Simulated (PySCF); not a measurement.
Ga(F)2(SeH) (F₂GaHSe), SMILES [F][Ga]([F])[SeH]. Atoms are numbered in the order given.

```xyz
5

Ga     0.0023    -0.7597     0.0000
F      1.4585    -1.7247     0.0000
F     -1.4899    -1.6714     0.0000
Se     0.0483     1.5452     0.0000
H     -1.4290     1.5783     0.0000
```
Charge 0, spin multiplicity 1.

Geometry: B3LYP-D3(BJ)/def2-SVP. Other conformers were not sampled.

Calculation: PySCF with PBE/def2-TZVPD.

Mulliken values depend strongly on the basis, most of all with diffuse functions as here. ESP charges are fitted to the potential on shells at 1.4 to 2.0 van der Waals radii. Atomic charges (e):

```csv
atom,meta-Löwdin,IAO,ESP fit,Mulliken
Ga1,0.98,1.05,0.70,0.62
F2,-0.47,-0.49,-0.31,-0.25
F3,-0.47,-0.49,-0.34,-0.26
Se4,-0.14,-0.16,-0.16,-0.31
H5,0.10,0.09,0.11,0.20
```
